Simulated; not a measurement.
`[CH3][Hf]([F])([F])[F]` and `[CH3][Zr]([F])([F])[F]` differ in one element.

PBE0-D4/def2-TZVP geometries, multiplicity 1.

Elements past krypton have def2 core potentials.

```csv
property,`[CH3][Hf]([F])([F])[F]`
HOMO energy (PBE/def2-TZVPP) / eV,-7.15
HOMO energy (B3LYP/def2-TZVPP) / eV,-8.28
size of the dipole moment (ωB97M-V/def2-TZVPP) / D,0.87
HOMO–LUMO gap (PBE0/def2-TZVPP) / eV,7.90
HOMO–LUMO gap (B3LYP/def2-TZVPP) / eV,7.39
size of the dipole moment (PBE/def2-TZVPP) / D,0.99
```

(1) What does the change do to each property? (Estimate.)

Results:

(1) The program gave:
```json
{"property": "HOMO energy (PBE/def2-TZVPP) / eV", "`[CH3][Zr]([F])([F])[F]`": "-7.00", "shift": "0.15"}
{"property": "HOMO energy (B3LYP/def2-TZVPP) / eV", "`[CH3][Zr]([F])([F])[F]`": "-8.15", "shift": "0.13"}
{"property": "size of the dipole moment (ωB97M-V/def2-TZVPP) / D", "`[CH3][Zr]([F])([F])[F]`": "0.95", "shift": "0.08"}
{"property": "HOMO–LUMO gap (PBE0/def2-TZVPP) / eV", "`[CH3][Zr]([F])([F])[F]`": "7.18", "shift": "-0.72"}
{"property": "HOMO–LUMO gap (B3LYP/def2-TZVPP) / eV", "`[CH3][Zr]([F])([F])[F]`": "6.67", "shift": "-0.72"}
{"property": "size of the dipole moment (PBE/def2-TZVPP) / D", "`[CH3][Zr]([F])([F])[F]`": "1.02", "shift": "0.03"}
```

With PBE0 the HOMO rises by 0.13 eV and the LUMO falls by 0.60 eV, so the gap narrows by about 0.73 eV. PBE moves the HOMO by 0.15 eV and ωB97M-V by 0.13 eV. Dipoles are sizes alone; their direction can turn.

B3LYP here is the variant with VWN-RPA as its local correlation; programs differ in this.

Positive LUMOs are unbound, so they and the gaps depend on the basis.

Wall-clock times of runs on species here (8 atoms): PBE0-D4/def2-TZVPP single point (2 runs), 1.9 to 2.6 s each; B97M-V/def2-TZVPP single point (2 runs), 7 to 9.5 s each; wB97M-V/def2-TZVPP single point (2 runs), 8.5 to 12 s each; PBE0-D4/def2-TZVP relaxation (2 runs), 16 to 25 s each; PBE0-D4/def2-TZVP vibrational analysis (2 runs), 71 to 96 s each. They ran on 4 threads of Arm Neoverse V1 or Arm Neoverse V2. The hosts were shared with other jobs. The program was a development build.
